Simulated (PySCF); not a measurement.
A series of related molecules.

All values: PBE0/pcSseg-1 (PySCF) at GFN2-xTB geometries, gas phase, one conformer each.

(1) Rank by dipole moment, highest first.
A. `Cc1ccpc2ccccc12`
B. `c1ccc2pcccc2c1`
C. `[O:1]=[CH:2][c:3]1[cH:4][p:5][c:6]2[cH:7][cH:8][cH:9][cH:10][c:11]2[cH:12]1` with O1–C2–C3–C4 180°
D. `c1c2c(cc(C#N)cp2)ccc1`

Answers

(1) D (5.01 D), C (2.68 D), A (2.09 D), B (1.67 D).

All values together:

| SMILES | formula | μ (D) | HOMO (eV) | LUMO (eV) | lowest IAO charge (e) | highest IAO charge (e) | lowest Hirshfeld charge (e) | highest Hirshfeld charge (e) |
| --- | --- | --- | --- | --- | --- | --- | --- | --- |
| c1ccc2pcccc2c1 | C9H7P | 1.67 | -6.39 | -1.93 | -0.385 (C) | +0.361 (P) | -0.108 (C) | +0.088 (P) |
| Cc1cpc2ccccc2c1 | C10H9P | 1.75 | -6.28 | -1.84 | -0.423 (C) | +0.364 (P) | -0.114 (C) | +0.086 (P) |
| N#Cc1cpc2ccccc2c1 | C10H6NP | 5.01 | -6.95 | -2.60 | -0.378 (C) | +0.395 (P) | -0.218 (N) | +0.118 (P) |
| Cc1ccpc2ccccc12 | C10H9P | 2.09 | -6.24 | -1.85 | -0.426 (C) | +0.351 (P) | -0.115 (C) | +0.079 (P) |
| O=Cc1cpc2ccccc2c1 | C10H7OP | 2.68 | -6.73 | -2.55 | -0.394 (O) | +0.374 (P) | -0.220 (O) | +0.121 (C) |

Conformers: `[O:1]=[CH:2][c:3]1[cH:4][p:5][c:6]2[cH:7][cH:8][cH:9][cH:10][c:11]2[cH:12]1` with O1–C2–C3–C4 180°.

Time and hardware: 5 timed runs behind this (PBE0/pcSseg-1 NMR shielding; inputs of 17 to 20 atoms) took 51 s to 2.5 min of wall time each (median 70 s), on one thread of Arm Neoverse V1 (where recorded). Some hosts were shared with other jobs, which can slow a run.
